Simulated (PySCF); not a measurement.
The same groups moved round the core (furan fluoro+boryl). Gas-phase values, no solvent. One relaxed conformer stands for each flexible species; it need not be the lowest. Strings in code marks are SMILES.

The vertical ionisation energy (Delta-SCF) from two functionals at the same geometries (B3LYP-D3(BJ)/def2-SVP), both in PySCF: PBE-D3(BJ)/def2-TZVP and B3LYP-D3(BJ)/def2-TZVP. B3LYP has the VWN-RPA correlation part, as in Gaussian. Delta-SCF ions had no search for a lower state. 

| species | PBE-D3(BJ)/def2-TZVP (eV) |
|---|---|
| `Bc1cc(F)co1` | 9.32 |
| `Bc1ccc(F)o1` | 9.22 |
| `Bc1ccoc1F` | 9.11 |
| `Bc1occc1F` | 9.40 |

### Question
What does B3LYP-D3(BJ)/def2-TZVP give for each?

### Answer

- `Bc1cc(F)co1`: 9.33
- `Bc1ccc(F)o1`: 9.23
- `Bc1ccoc1F`: 9.15
- `Bc1occc1F`: 9.40
Over these rows, drawn at random from the members with no instability flagged (it was tested for open shells, ions and some series alone), PBE minus B3LYP-D3(BJ): mean -0.02 eV, from -0.04 eV to -0.01 eV.
